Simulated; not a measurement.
System: Ag₂ (charge 0, singlet). SMILES: [Ag][Ag]
Geometry from a B3LYP-D3(BJ)/def2-TZVP optimisation:
```
Ag
Ag 1 2.5966
```

Wanted: vertical triplet-singlet gap, E(triplet) - E(singlet), in eV. Conventions: UHF or UKS for open shells; STO-3G and 3-21G all-electron and non-relativistic; no spin-orbit coupling; def2 sets with scalar-relativistic core potentials past Kr; each state is the SCF solution reached for its charge and spin. First-principles rows: single points at B3LYP-D3(BJ) geometries. Levels can end on unlike triplets.

| species | coefficient | E at B3LYP/STO-3G, Eh | E at PBE0/def2-TZVPD, Eh |
|---|---|---|---|
| charge 0, triplet | +1 | -10296.94221 | -293.92650 |
| charge 0, singlet | -1 | -10296.90313 | -293.98912 |

 1 Eh = 27.2114 eV.

### Question
Compute it at each level from the table.

### Answer

- B3LYP/STO-3G: the sum of coefficient times E is -0.03908 Eh, or -1.063 eV. Result: -1.06 eV.
- PBE0/def2-TZVPD: the sum of coefficient times E is 0.06262 Eh, or 1.704 eV. Result: 1.70 eV.
